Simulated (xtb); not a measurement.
C18O18Pt9 (charge -2) with the pieces (SMILES) [C-]#[O+] (charge -2, multiplicity 1), GFN2-xTB (xtb 6.7.1). Convergence was not reached.

```
xtb start.xyz --ohess tight --gfn 2 --chrg -2 --uhf 0 --iterations 400

# start.xyz
45

Pt     1.951000     0.144500    -3.241600
C      3.682900    -0.014600    -4.020100
O      4.710900    -0.113200    -4.526600
C      1.575000     2.111800    -3.615100
O      2.027000     3.024100    -4.193100
Pt    -0.291900     1.641000    -2.821400
C     -1.089700     3.357500    -3.059900
O     -1.564300     4.391600    -3.210700
C     -1.847000     0.329200    -3.166600
O     -2.873600     0.361700    -3.721300
Pt    -0.426700    -1.035300    -2.592500
C     -1.424700    -2.650100    -2.695600
O     -2.020800    -3.623200    -2.819500
C      1.347100    -1.801700    -3.371700
O      1.660800    -2.813000    -3.867700
Pt     1.465600     0.223500    -0.390500
C      3.299500     0.640500    -0.653100
O      4.398400     0.966600    -0.573800
C      0.711100     2.170700    -0.307200
O      1.126700     3.262400    -0.237500
Pt    -1.060200     1.157700     0.051100
C     -2.316400     2.577600     0.078400
O     -3.082800     3.431000     0.068200
C     -2.322100    -0.488500     0.216600
O     -3.456400    -0.725000     0.087600
Pt    -0.512500    -1.492200     0.330000
C     -1.097000    -3.281900     0.535800
O     -1.464900    -4.367000     0.461000
C      1.512400    -1.819200    -0.018000
O      2.283200    -2.692300     0.013500
Pt     1.042600     0.250800     2.520400
C      2.854500     0.828600     2.560900
O      3.946700     1.162700     2.676600
C      0.122500     1.995300     3.119100
O      0.420600     3.021600     3.592800
Pt    -1.538800     0.812400     2.979600
C     -2.957900     2.007500     3.408000
O     -3.809800     2.717400     3.709400
C     -2.452200    -0.910700     3.680400
O     -3.431600    -1.168600     4.269200
Pt    -0.646900    -1.756200     3.234400
C     -0.954800    -3.500400     3.936300
O     -1.162700    -4.554000     4.348000
C      1.380000    -1.628400     3.352600
O      2.286900    -2.152200     3.873700
```

The last lines of the output:

```
      53    185.27    -0.67818 ( 99.47%)    -0.66853 (  0.53%)    -0.67813
      54    190.28    -0.66342 ( 99.53%)    -0.66064 (  0.47%)    -0.66341
      55    190.67    -0.66228 ( 99.53%)    -0.66002 (  0.47%)    -0.66227
      56    193.92    -0.65295 ( 99.56%)    -0.65501 (  0.44%)    -0.65296
      57    195.69    -0.64795 ( 99.58%)    -0.65232 (  0.42%)    -0.64797
   ------------------------------------------------------------------------

   temp. (K)  partition function   enthalpy   heat capacity  entropy
                                   cal/mol     cal/K/mol   cal/K/mol   J/K/mol
 298.15  VIB  0.293E+37            37860.709    168.512    260.650
         ROT  0.154E+09              888.752      2.981     40.439
         INT  0.449E+45            38749.462    171.493    301.089
         TR   0.104E+30             1481.254      4.968     48.990
         TOT                       40230.7155   176.4609   350.0791  1464.7308

       T/K    H(0)-H(T)+PV         H(T)/Eh          T*S/Eh         G(T)/Eh
   ------------------------------------------------------------------------
    298.15    0.641117E-01    0.206271E+00    0.166334E+00    0.399375E-01
   ------------------------------------------------------------------------

         :::::::::::::::::::::::::::::::::::::::::::::::::::::
         ::                  THERMODYNAMIC                  ::
         :::::::::::::::::::::::::::::::::::::::::::::::::::::
         :: total free energy        -153.381001623415 Eh   ::
         ::.................................................::
         :: total energy             -153.420939147725 Eh   ::
         :: zero point energy           0.142159652254 Eh   ::
         :: G(RRHO) w/o ZPVE           -0.102222127943 Eh   ::
         :: G(RRHO) contrib.            0.039937524311 Eh   ::
         :::::::::::::::::::::::::::::::::::::::::::::::::::::

optimized geometry written to: xtbopt.xyz

           -------------------------------------------------
          | TOTAL ENERGY             -153.420939147725 Eh   |
          | TOTAL ENTHALPY           -153.214667769433 Eh   |
          | TOTAL FREE ENERGY        -153.381001623415 Eh   |
          | GRADIENT NORM               0.001036978695 Eh/α |
          | HOMO-LUMO GAP               1.409788510391 eV   |
           -------------------------------------------------

------------------------------------------------------------------------
```
